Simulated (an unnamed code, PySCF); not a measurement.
In(F)3(HOMe) (CH4F3InO), SMILES CO.[F][In]([F])[F] (of its parts, which are bonded in the computed structure), neutral, multiplicity 1. Atoms are numbered in the order given.

```xyz
10

In     0.1093    -0.0596     0.4536
F      0.2581     1.9106     0.3780
F      1.6486    -1.1561     0.9331
F     -1.7131    -0.7782     0.5733
C     -1.1885    -0.1794    -2.5015
O     -0.0297     0.2852    -1.7830
H     -2.1119     0.0315    -1.9427
H     -1.0789    -1.2653    -2.6120
H     -1.2145     0.2851    -3.4979
H     -0.0205     1.2592    -1.7277
```
Charge 0, spin multiplicity 1.

Coordinates come from a B3LYP-D3(BJ)/def2-SVP optimisation. The structure was generated by enumeration; whether it is a known compound was not checked. The def2 effective core potentials stand for the cores of In; spin–orbit coupling is left out.

Two levels are set side by side: PBE-D3(BJ)/def2-SVP (unnamed code) and B3LYP-D3(BJ)/def2-SVP (unnamed code). Each level has its own optimised geometry; the coordinates shown are those of the second. Frequencies come from the Hessian of PySCF at each geometry. Differences are taken from unrounded values.

| quantity | B3LYP-D3(BJ) | PBE-D3(BJ) | PBE-D3(BJ) minus B3LYP-D3(BJ) |
|---|---|---|---|
| mean bond length (Å) | 1.541 | 1.555 | 0.014 |
| bond In1–F2 (Å) | 1.977 | 2.008 | 0.031 |
| bond In1–F3 (Å) | 1.950 | 1.961 | 0.011 |
| bond In1–F4 (Å) | 1.963 | 1.976 | 0.013 |
| bond In1–O6 (Å) | 2.267 | 2.293 | 0.026 |
| bond C5–O6 (Å) | 1.440 | 1.445 | 0.005 |
| bond C5–H7 (Å) | 1.100 | 1.109 | 0.009 |
| bond C5–H8 (Å) | 1.097 | 1.106 | 0.009 |
| bond C5–H9 (Å) | 1.100 | 1.108 | 0.008 |
| bond O6–H10 (Å) | 0.976 | 0.994 | 0.018 |
| highest harmonic wavenumber (cm⁻¹) | 3698 | 3421 | -277 |
| mean harmonic wavenumber (cm⁻¹) | 1080 | 1051 | -29 |
| zero-point energy (kcal/mol) | 37.05 | 36.06 | -1.00 |

GGA bonds tend to be longer and softer than those of functionals with exact exchange. Differences between two approximate levels are no errors against the true value.
